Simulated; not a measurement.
The numbers below are computed, except where a source is named.
Bk2+, 95 electrons, occupied as [Rn] 5f9 (the NIST ground configuration). Code: a radial shooting solver on a logarithmic mesh with Libxc functionals. Model: scalar-relativistic Kohn-Sham, PBEsol, spin-polarised, spherical densities, point nucleus; open shells are filled with parallel spins first (spin-orbit coupling, left out, can overturn this in heavy ions); hard spherical wall at 10 bohr.

Radial electron density D(r) = 4 pi r^2 rho(r):

```
   r/bohr * D(r) (the largest magnitude, 193, reaches the edge; | marks zero)
 0.001326 |           *
 0.001812 |                *
 0.002475 |                      *
 0.003382 |                            *
  0.00462 |                                   *
 0.006311 |                                       *
 0.008691 |                                       *
  0.01187 |                                    *
  0.01622 |                                  *
  0.02216 |                                       *
  0.03028 |                                                  *
  0.04136 |                                                      *
  0.05696 |                                              *
  0.07782 |                                            *
   0.1063 |                                                     *
   0.1452 |                                           *
   0.1984 |                                 *
   0.2711 |                                       *
   0.3733 |                         *
     0.51 |             *
   0.6967 |           *
   0.9518 |       *
      1.3 |   *
    1.791 | *
    2.446 |*
    3.342 *
    4.566 *
    6.238 *
```

D(r) has 4 maxima, at r = 0.00765, 0.0391, 0.111, 0.269 bohr, and minima at 0.0158, 0.0690, 0.192 bohr, inside which lie 1.82, 10.75, 30.13 electrons.

The run behind this took 0.37 s of wall time on one thread (processor not recorded).
